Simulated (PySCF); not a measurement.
Mg(Br)(iPr) (C3H7BrMg), SMILES C[CH](C)[Mg][Br]. Atoms are numbered in the order given.

```xyz
12

Mg     0.2371    -0.1849     0.0000
Br    -2.1214     0.0457     0.0000
C      2.3431    -0.3904     0.0000
C      2.9849     0.1936     1.2673
C      2.9849     0.1936    -1.2673
H      2.5243    -1.4825     0.0000
H      4.0834     0.0453     1.2699
H      2.8195     1.2825     1.3522
H      2.5978    -0.2673     2.1920
H      2.5978    -0.2673    -2.1920
H      4.0834     0.0453    -1.2699
H      2.8195     1.2825    -1.3522
```

The structure is a stationary point at B3LYP-D3(BJ)/def2-SVP. Other conformers were not sampled.

All values below come from PySCF with PBE/def2-TZVP.

ESP charges are fitted to the potential on shells at 1.4 to 2.0 van der Waals radii. Atomic charges (e):

```
atom    IAO  Mulliken  meta-Löwdin  Löwdin  ESP fit
----  -----  --------  -----------  ------  -------
Mg1    1.35      0.63         1.23    0.24     0.50
Br2   -0.79     -0.44        -0.74    0.01    -0.39
C3    -0.61     -0.29        -0.52   -0.47     0.34
C4    -0.43     -0.36        -0.35   -0.33    -0.41
C5    -0.43     -0.36        -0.35   -0.33    -0.41
H6     0.12      0.12         0.09    0.15    -0.10
H7     0.13      0.11         0.10    0.12     0.09
H8     0.13      0.12         0.10    0.13     0.08
H9     0.13      0.12         0.11    0.13     0.07
H10    0.13      0.12         0.11    0.13     0.07
H11    0.13      0.11         0.10    0.12     0.09
H12    0.13      0.12         0.10    0.13     0.08
```
